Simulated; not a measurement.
Results of a calculation; reference values are marked as such.
Valence configurations of Cm III (all share [Rn]). Level of theory: scalar-relativistic Kohn-Sham, BLYP, spin-unpolarised, spherical densities, point nucleus (a radial shooting solver on a logarithmic mesh with Libxc functionals). Energies are relative to 5f8; eigenvalues in eV.

valence,E (eV),e(5f),e(6d),e(7p),e(7s)
5f8,0.000,-16.695,-,-,-
5f7.5 7s0.5,1.208,-19.279,-,-,-15.997
5f7 7s1,3.364,-22.030,-,-,-16.771
5f7 6d1,4.732,-20.470,-14.526,-,-
5f6 7s2,10.828,-27.927,-,-,-18.295
5f6 7s1 7p1,17.086,-29.369,-,-12.801,-19.153
5f6 6d1 7p1,17.270,-27.597,-18.028,-12.321,-
5f6 7p2,23.526,-30.767,-,-13.432,-
5f5 7s2 7p1,29.753,-35.658,-,-13.665,-20.608
5f4 7s2 7p2,55.071,-43.640,-,-15.082,-22.804

NIST lists [Rn] 5f8 as the ground configuration; this level of theory agrees among the configurations tried. The energies are those of spherical spin-averaged densities, not of single terms.

Run times: 10 timed runs behind this took 0.18 to 0.2 s of wall time each (median 0.2 s), on one thread (processor not recorded).
